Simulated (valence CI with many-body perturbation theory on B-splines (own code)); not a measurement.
## Lr XXII: E2, M1 decay

Calculated by valence CI with perturbative core correlation (CI+MBPT): four valence electrons over a frozen Dirac-Fock core [Xe] 4f14 5d10, radial functions for each j: 7 s, 7 p, 7 d, 7 f, 4 g, 2 h, with the one-electron correlation potential Σ1, the two-electron term Σ2, the three-electron term Σ3, Breit, model QED; selected CI, second order for the rest, scaled by the run's own slope (own B-spline code, finite nucleus).

No measured spectrum was set against this ion. As an estimate, terms of the open shell hold to a few per cent of their energy, and close levels can change places; configurations with another count of f electrons can be misplaced by thousands of cm⁻¹.

Lines 1 to 50 of 56 in falling wavelength, among levels below 382980 cm⁻¹, chosen from the decays that carry over 1 % of a level's rate. Wavelengths and rates use the calculated energies, so an error of 2000 cm⁻¹ moves a line at 866.9 nm by 17 % and its rate by three times that or more. Electric multipoles are in the length gauge, E1 and E2 with the static RPA response of the core. S is in atomic units (e²a₀⁴ for E2 and M2, e²a₀⁶ for E3), for M1 in squared Bohr magnetons. Weak lines are less certain than strong ones. Lines between different terms over intervals too small for the method are left out, as are lines whose strength nearly cancels.

Levels are named by their leading jj configuration (3d3/2^4 stands for four electrons in 3d with j = 3/2), which in mixed levels can hold well under half, so a name can repeat and another be missing. Letters in brackets count levels of one name in rising energy.

```csv
λ vac (nm),Upper,Lower,Type,A (s⁻¹),S (a.u.)
1185,(5f5/2 5f7/2 6s^2) J=1,(5f5/2 5f7/2 6s^2) J=2,M1,6.20e+00,1.15e+00
866.9,(5f5/2^2 6s^2) J=2,(5f5/2^2 6s^2) J=4,E2,1.10e-03,2.41e-01
855.2,(5f5/2^2 5f7/2 6s) J=8,(5f5/2^2 5f7/2 6s) J=7 [a],M1,4.37e+01,1.72e+01
661.3,(5f5/2 5f7/2^2 6s) J=8 [a],(5f5/2^2 5f7/2 6s) J=7 [b],M1,4.35e+01,7.93e+00
581.6,(5f5/2 5f7/2^2 6s) J=8 [b],(5f5/2 5f7/2^2 6s) J=7 [b],M1,3.78e+01,4.68e+00
566.7,(5f5/2 5f7/2 6s^2) J=2,(5f5/2 5f7/2 6s^2) J=3,M1,3.85e+01,1.30e+00
491.7,(5f5/2 5f7/2 6s^2) J=6,(5f5/2 5f7/2 6s^2) J=5,M1,1.23e+02,7.02e+00
481.4,(5f5/2 5f7/2 6s^2) J=1,(5f5/2^2 6s^2) J=0,M1,1.33e+02,1.65e+00
447.0,(5f5/2 5f7/2^2 6s) J=9,(5f5/2 5f7/2^2 6s) J=8 [a],M1,1.12e+02,7.02e+00
400.1,(5f7/2^2 6s^2) J=6,(5f5/2 5f7/2 6s^2) J=6,M1,1.13e+02,3.48e+00
397.1,(5f5/2 5f7/2^2 6s) J=8 [a],(5f5/2^2 5f7/2 6s) J=8,M1,2.23e+02,8.78e+00
392.1,(5f5/2 5f7/2^2 6s) J=7 [b],(5f5/2^2 5f7/2 6s) J=7 [b],M1,2.06e+02,6.91e+00
362.7,(5f5/2 5f7/2^2 6s) J=8 [b],(5f5/2 5f7/2^2 6s) J=8 [a],M1,1.23e+02,3.69e+00
362.4,(5f5/2 5f7/2 6s^2) J=3,(5f5/2^2 6s^2) J=2,M1,4.08e+02,5.04e+00
356.8,(5f7/2 6s^2 6p1/2) J=3,(5f5/2 6s^2 6p1/2) J=2,M1,2.52e+02,2.97e+00
353.9,(5f7/2^2 6s^2) J=2,(5f5/2 5f7/2 6s^2) J=1,M1,1.59e+02,1.30e+00
311.9,(5f5/2 5f7/2 6s^2) J=5,(5f5/2^2 6s^2) J=4,M1,7.23e+02,8.95e+00
303.9,(5f5/2^2 6s^2) J=0,(5f5/2^2 6s^2) J=2,E2,7.86e-01,1.82e-01
284.4,(5f7/2^2 6s^2) J=4,(5f5/2 5f7/2 6s^2) J=3,M1,5.05e+02,3.88e+00
283.0,(5f7/2^2 6s^2) J=4,(5f5/2 5f7/2 6s^2) J=4,M1,4.28e+02,3.24e+00
278.0,(5f5/2 5f7/2^2 6s) J=8 [c],(5f5/2 5f7/2^2 6s) J=8 [a],M1,2.49e+02,3.37e+00
277.5,(5f5/2 5f7/2^2 6s) J=8 [b],(5f5/2 5f7/2^2 6s) J=7 [a],M1,3.40e+02,4.58e+00
272.5,(5f7/2^2 6s^2) J=2,(5f5/2 5f7/2 6s^2) J=2,M1,6.16e+02,2.31e+00
271.2,(5f5/2 5f7/2^2 6s) J=8 [a],(5f5/2^2 5f7/2 6s) J=7 [a],M1,2.94e+02,3.70e+00
269.5,(5f5/2 5f7/2^2 6s) J=7 [b],(5f5/2^2 5f7/2 6s) J=6 [b],M1,3.92e+02,4.27e+00
256.8,(5f5/2 5f7/2 6s^2) J=4,(5f5/2^2 6s^2) J=4,M1,2.56e+02,1.45e+00
255.6,(5f5/2 5f7/2 6s^2) J=3,(5f5/2^2 6s^2) J=4,M1,2.53e+01,1.10e-01
237.5,(5f5/2 5f7/2^2 6s) J=6 [a],(5f5/2^2 5f7/2 6s) J=5 [a],M1,1.00e+03,6.49e+00
236.8,(5f7/2^2 6s^2) J=4,(5f5/2 5f7/2 6s^2) J=5,M1,6.95e+01,3.08e-01
234.2,(5f5/2 5f7/2^2 6s) J=8 [b],(5f5/2^2 5f7/2 6s) J=7 [b],M1,6.22e+01,5.04e-01
227.3,(5f7/2 6s^2 6p1/2) J=4,(5f5/2 6s^2 6p1/2) J=3,M1,1.00e+03,3.93e+00
225.0,(5f5/2 5f7/2^2 6s) J=8 [c],(5f5/2 5f7/2^2 6s) J=7 [a],M1,3.51e+02,2.52e+00
221.1,(5f5/2 5f7/2 6s^2) J=2,(5f5/2^2 6s^2) J=2,M1,4.81e+02,9.63e-01
220.6,(5f7/2^2 6s^2) J=6,(5f5/2 5f7/2 6s^2) J=5,M1,7.41e+02,3.83e+00
210.3,(5f5/2 5f7/2^2 6s) J=9,(5f5/2^2 5f7/2 6s) J=8,M1,2.20e+02,1.44e+00
195.7,(5f5/2 5f7/2^2 6s) J=8 [c],(5f5/2^2 5f7/2 6s) J=7 [b],M1,3.50e+02,1.66e+00
189.6,(5f5/2 5f7/2^2 6s) J=8 [b],(5f5/2^2 5f7/2 6s) J=8,M1,4.05e+01,1.74e-01
186.3,(5f5/2 5f7/2 6s^2) J=1,(5f5/2^2 6s^2) J=2,M1,8.15e+01,5.86e-02
184.0,(5f7/2^2 6s^2) J=2,(5f5/2 5f7/2 6s^2) J=3,M1,3.00e+02,3.46e-01
155.2,(5f5/2 5f7/2^2 6s) J=8 [b],(5f5/2^2 5f7/2 6s) J=7 [a],M1,1.35e+02,3.18e-01
147.2,(5f7/2^2 6s^2) J=0,(5f5/2 5f7/2 6s^2) J=1,M1,3.02e+03,3.58e-01
79.37,(5f5/2 6s^2 6p1/2) J=2,(5f5/2^2 6s^2) J=0,E2,8.72e+01,1.23e-01
75.05,(5f7/2 6s^2 6p1/2) J=3,(5f5/2 5f7/2 6s^2) J=1,E2,1.44e+02,2.14e-01
70.58,(5f7/2 6s^2 6p1/2) J=3,(5f5/2 5f7/2 6s^2) J=2,E2,2.62e+02,2.87e-01
67.78,(5f5/2 6s^2 6p1/2) J=3,(5f5/2^2 6s^2) J=2,E2,1.58e+02,1.41e-01
66.37,(5f7/2 6s^2 6p1/2) J=4,(5f5/2 5f7/2 6s^2) J=6,E2,6.69e+02,6.93e-01
62.93,(5f5/2 6s^2 6p1/2) J=2,(5f5/2^2 6s^2) J=2,E2,1.09e+03,4.81e-01
62.86,(5f5/2 6s^2 6p1/2) J=3,(5f5/2^2 6s^2) J=4,E2,1.39e+03,8.53e-01
62.76,(5f7/2 6s^2 6p1/2) J=3,(5f5/2 5f7/2 6s^2) J=3,E2,5.79e+02,3.53e-01
62.69,(5f7/2 6s^2 6p1/2) J=3,(5f5/2 5f7/2 6s^2) J=4,E2,5.64e+02,3.41e-01
```

The run behind this took 7.3 min of wall time on one thread of Intel Xeon at 2.3 GHz. The host was shared, so the time is rough.
